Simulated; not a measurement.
Program: an electronic-structure code.

Input:

```yaml
accuracy: low
crystal:
  lattice:
    - [7.67918, 0.0, 0.0]
    - [3.83959, 6.650365, 0.0]
    - [0.0, 0.0, 18.418765]
  atoms:
    - { symbol: H, position: [0.1666667, 0.1666667, 0.0542925] }
    - { symbol: H, position: [0.6666667, 0.1666667, 0.0542925] }
    - { symbol: H, position: [0.1666667, 0.6666667, 0.0542925] }
    - { symbol: H, position: [0.6666667, 0.6666667, 0.0542925] }
    - { symbol: Si, position: [0.1666667, 0.1666667, 0.1357311] }
    - { symbol: Si, position: [0.6666667, 0.1666667, 0.1357311] }
    - { symbol: Si, position: [0.1666667, 0.6666667, 0.1357311] }
    - { symbol: Si, position: [0.6666667, 0.6666667, 0.1357311] }
    - { symbol: Si, position: [-0.1666667, 0.3333333, 0.178283] }
    - { symbol: Si, position: [0.3333333, 0.3333333, 0.178283] }
    - { symbol: Si, position: [-0.1666667, 0.8333333, 0.178283] }
    - { symbol: Si, position: [0.3333333, 0.8333333, 0.178283] }
    - { symbol: Si, position: [-0.1666667, 0.3333333, 0.3059386] }
    - { symbol: Si, position: [0.3333333, 0.3333333, 0.3059386] }
    - { symbol: Si, position: [-0.1666667, 0.8333333, 0.3059386] }
    - { symbol: Si, position: [0.3333333, 0.8333333, 0.3059386] }
    - { symbol: Si, position: [0.0, 0.0, 0.3484905] }
    - { symbol: Si, position: [0.5, 0.0, 0.3484905] }
    - { symbol: Si, position: [0.0, 0.5, 0.3484905] }
    - { symbol: Si, position: [0.5, 0.5, 0.3484905] }
    - { symbol: O, position: [0.2571748, 0.4844062, 0.5008984] }
    - { symbol: H, position: [0.3964145, 0.3951954, 0.5117569] }
    - { symbol: H, position: [0.2351396, 0.6160903, 0.5117569] }
basis:
  ecutwfc: 420.0
kpoints:
  mp_grid: { grid: [2, 2, 1] }
hamiltonian:
  xc: pbesol
  pseudopotentials: { kind: paw, paw: { folder: soft_1 } }
scf:
  occupations: { method: fermi_dirac, width: 0.02 }
  lower_state_search: "off"
  max_iter: 98
md:
  timestep: 10.0
  n_steps: 25
  ensemble: nve
  initial_velocities: zero
  seed: 907816
  initial_site_velocities:
    - { site: 20, velocity: [0.066527, 0.0, -0.079283] }
    - { site: 21, velocity: [0.066527, 0.0, -0.079283] }
    - { site: 22, velocity: [0.066527, 0.0, -0.079283] }
  constraints: [{ sites: [0, 1, 2, 3, 4, 5, 6, 7] }]
```

Launched with:

```bash
$ dft run input.yaml --threads 1 --pin off --max-ram 3072MiB --backend cpu --events-out ev --progress --plain --runs-dir out
```

Task: Is this a sound run?

Result: The time step is many times too long. The program accepted the input, but its numbers aren't properties of this system. The run was cut off at its time limit.

```
md step     0: t =     0.00 fs  T =  5157.5 K  F+E_penalty+E_count = -10591.21661742 eV  E_kin = 9.999972 eV  conserved = -10581.21664566 eV  (22 SCF iters)
md step     1: t =    10.00 fs  T =  7249.5 K  F+E_penalty+E_count = -10589.26378375 eV  E_kin = 14.055977 eV  conserved = -10575.20780646 eV  (18 SCF iters)
md step     2: t =    20.00 fs  T = 12081.1 K  F+E_penalty+E_count = -10586.77872296 eV  E_kin = 23.424109 eV  conserved = -10563.35461411 eV  (14 SCF iters)
md step     3: t =    30.00 fs  T = 36125.9 K  F+E_penalty+E_count = -10581.97932534 eV  E_kin = 70.044585 eV  conserved = -10511.93473996 eV  (27 SCF iters)
md step     4: t =    40.00 fs  T = 62026.3 K  F+E_penalty+E_count = -10581.27634135 eV  E_kin = 120.262707 eV  conserved = -10461.01363399 eV  (35 SCF iters)
md step     5: t =    50.00 fs  T = 1480916.7 K  F+E_penalty+E_count = -10550.15884445 eV  E_kin = 2871.349454 eV  conserved = -7678.80939080 eV  (23 SCF iters)
md step     6: t =    60.00 fs  T = 3848752.9 K  F+E_penalty+E_count = -10574.11606047 eV  E_kin = 7462.346974 eV  conserved = -3111.76908672 eV  (22 SCF iters)
md step     7: t =    70.00 fs  T = 3437506.6 K  F+E_penalty+E_count = -10574.49960997 eV  E_kin = 6664.981458 eV  conserved = -3909.51815147 eV  (42 SCF iters)
Error: SIGTERM received: cancelled by the caller after 7 completed MD steps
```

The PBEsol dynamics run behind this (23 atoms in its input) was stopped at its time limit after 4 min of wall time on one thread of Arm Neoverse V1, with a peak memory of 0.97 GiB. The host was shared, and the program was a development build.
